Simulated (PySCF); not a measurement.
## Telling isomers of C4H6N2O apart by NMR

PySCF calculation with GFN2-xTB geometry and σ from GIAO-PBE0/pcSseg-1; rapidly exchanging positions averaged, single conformer, no solvent, non-relativistic.

Chemical shifts δ = σref − σ; TMS for 1H (σref 31.72), 13C (σref 186.93), all at this level. Where no couplings were computed, multiplicities follow the n + 1 count of equivalent neighbours, and m marks all less simple cases (inequivalent or close neighbours, rings, F or P nearby). Shifts are as computed. Against solution values, carbons near 30 ppm lie about +3 ppm off and those near 130 ppm about +5 ppm. Of 1313 compounds with measured shifts, 239 miss one by over three times the rms of a fit or turn the order of signals round; such compounds aren't used in these exercises.

(1) Tabulate the signals of `CCc1ncno1`, `CCc1nnco1` and their relative energies.

(2) What is the quickest way to tell CCc1ncno1 from CCc1nnco1?

Results:

(1) 
| SMILES | carbon types | δC | δH | E rel. (kcal/mol) |
| --- | --- | --- | --- | --- |
| CCc1ncno1 | 1×C 1×CH 1×CH2 1×CH3 | 188.7, 163.0, 25.1, 16.9 | 8.34 (s, 1H), 3.11 (q, 2H), 1.40 (t, 3H) | 5.0 |
| CCc1nnco1 | 1×C 1×CH 1×CH2 1×CH3 | 175.0, 158.4, 23.9, 17.1 | 8.17 (s, 1H), 3.05 (q, 2H), 1.36 (t, 3H) | 0.0 |

Energies are electronic energies at PBE0/pcSseg-1 on these geometries, without zero-point or thermal terms, each for the one conformer computed, which needn't be the lowest.

(2) Both give the same number of carbon signals, with the same numbers of each carbon type, so the positions decide. The first has a substituted aromatic carbon next to the ring oxygen (C) at 188.7 ppm, the second a substituted aromatic carbon next to the ring oxygen (C) at 175.0 ppm.

Time and hardware: of two timed runs behind this (PBE0/pcSseg-1 NMR shielding; inputs of 13 atoms), the shorter needed 16 s of wall time and the longer 25 s, on one thread of Arm Neoverse N1 (where recorded). Some hosts were shared, so the times are rough.
